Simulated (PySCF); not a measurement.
Identify the unknown among the candidates.

All candidates are C6H8F4.

- 1H NMR: chemical shifts (computed TMS as zero) by class: 5.90 (1 H), 5.05 (2 H), 2.48 (2 H), 1.83 (3 H) ppm [GIAO CAM-B3LYP/pcSseg-1]
- Rotational structure: rotational constants A, B, C: 2.751, 0.585, 0.543 GHz [PBE0-D3(BJ)/def2-SVP]
- NMR, other nuclei: isotropic shieldings of nuclei other than C and H, by class: 257 (3 F), 422 (1 F) ppm [GIAO CAM-B3LYP/pcSseg-1]
- Triplet: lowest triplet excitation (Tamm–Dancoff): 4.23 eV [TDA B3LYP/def2-SVPD]
- Dipole: 1.38 D [B3LYP/def2-SVPD]
- UV, first state: lowest singlet excitation: 6.69 eV (185 nm, f = 0.274) [TDDFT B3LYP/def2-SVPD]
- 13C NMR: chemical shifts (computed TMS as zero) by class: 142.2 (1 C), 139.5 (1 C), 133.2 (1 C), 81.1 (1 C), 48.9 (1 C), 18.1 (1 C) ppm [GIAO CAM-B3LYP/pcSseg-1]

Electronic properties: PySCF, gas phase, density fitting. Levels stand in brackets. The structure is a single PBE0-D3(BJ)/def2-SVP conformer in the gas phase; no vibrational or solvent corrections. Each NMR value is the plain mean over a class of atoms that symmetry, rotation or inversion makes alike.

**Question.** Which candidate is it?
A. `C/C(=C\CF)CC(F)(F)F`
B. `FC(F)C1[C@@H](F)CC[C@@H]1F`
C. `FC(F)(F)CC1(F)CCC1`
D. `C/C(=C/CF)CC(F)(F)F`

**Answer.** A. It is `C/C(=C\CF)CC(F)(F)F`. Numbering: `[CH3:1]/[C:2](=[CH:3]\[CH2:4][F:5])[CH2:6][C:7]([F:8])([F:9])[F:10]`. Its formula, C6H8F4, gives 1 degree of unsaturation: 0 rings and 1 π bond in the structure found. 6 carbons fall into 6 classes; from least to most shielded: alkene CH carbon [C3] (142.2 ppm), fully substituted alkene carbon [C2] (139.5 ppm), CF3 carbon [C7] (133.2 ppm), sp3 C–F carbon [C4] (81.1 ppm), allylic carbon [C6] (48.9 ppm), allylic carbon [C1] (18.1 ppm). Hydrogen classes from least to most shielded: 1 H on an alkene CH carbon, C3 (5.90 ppm), 2 H on an sp3 C–F carbon, C4 (5.05 ppm), 2 H on an allylic carbon, C6 (2.48 ppm), 3 H on an allylic carbon, C1 (1.83 ppm, a mean of values up to 0.6 ppm apart in this geometry). The other shieldings belong to: 257 ppm, fluorine of a CF3 group [F8/F9/F10]; 422 ppm, alkyl fluorine [F5]. The optimised geometry has point group C1 and is an asymmetric top.

The others, at the same levels:
- `C/C(=C/CF)CC(F)(F)F` fails: its computed 13C shifts are 149.0 (1 C), 136.8 (1 C), 134.6 (1 C), 81.7 (1 C), 39.2 (1 C), 28.0 (1 C) ppm, 1H shifts are 5.86 (1 H), 5.07 (2 H), 2.96 (2 H), 1.99 (3 H) ppm and lowest singlet excitation is 6.30 eV (197 nm, f = 0.263) (against 6.69 eV).
- `FC(F)(F)CC1(F)CCC1` fails: it has 5 carbon classes against 6; its computed 13C shifts are 133.1 (1 C), 91.3 (1 C), 42.6 (1 C), 35.7 (2 C), 11.5 (1 C) ppm, 1H shifts are 2.29 (2 H), 2.19 (2 H), 2.03 (2 H), 1.67 (1 H), 1.22 (1 H) ppm and lowest singlet excitation is 8.12 eV (153 nm, f = 0.035) (against 6.69 eV).
- `FC(F)C1[C@@H](F)CC[C@@H]1F` fails: its computed 13C shifts are 118.7 (1 C), 95.5 (1 C), 94.8 (1 C), 56.3 (1 C), 32.9 (1 C), 31.2 (1 C) ppm, 1H shifts are 6.08 (1 H), 5.32 (1 H), 5.08 (1 H), 2.39 (1 H), 2.28 (1 H), 2.25 (1 H), 1.95 (1 H), 1.89 (1 H) ppm and lowest singlet excitation is 8.41 eV (148 nm, f = 0.008) (against 6.69 eV).

Each candidate is one conformer, not necessarily the lowest. The conformers computed, where there is a choice (atom-mapped SMILES and torsion angles):
- `[CH3:1]/[C:2](=[CH:3]\[CH2:4][F:5])[CH2:6][C:7]([F:8])([F:9])[F:10]`: C2–C3–C4–F5 137°, C1–C2–C6–C7 73°, C2–C6–C7–F8 57°
- `[CH3:1]/[C:2](=[CH:3]/[CH2:4][F:5])[CH2:6][C:7]([F:8])([F:9])[F:10]`: C2–C3–C4–F5 47°, C1–C2–C6–C7 -87°, C2–C6–C7–F8 59°
- `[F:1][C:2]([F:3])([F:4])[CH2:5][C:6]1([F:7])[CH2:8][CH2:9][CH2:10]1`: F1–C2–C5–C6 -61°, C2–C5–C6–F7 60°

The conformers of `FC(F)C1[C@@H](F)CC[C@@H]1F` aren't listed.

Wall-clock times with 18 atoms in the input: CAM-B3LYP/pcSseg-1 NMR shielding (4 runs), 34 s to 2.2 min each; PBE0-D3(BJ)/def2-SVP geometry optimisation, 2.2 min; TDDFT B3LYP/def2-SVPD (4 runs), 92 s to 9.3 min each. They ran on one thread of various Arm Neoverse and Intel Xeon processors. This isn't a like-for-like benchmark. The hosts were shared with other jobs.
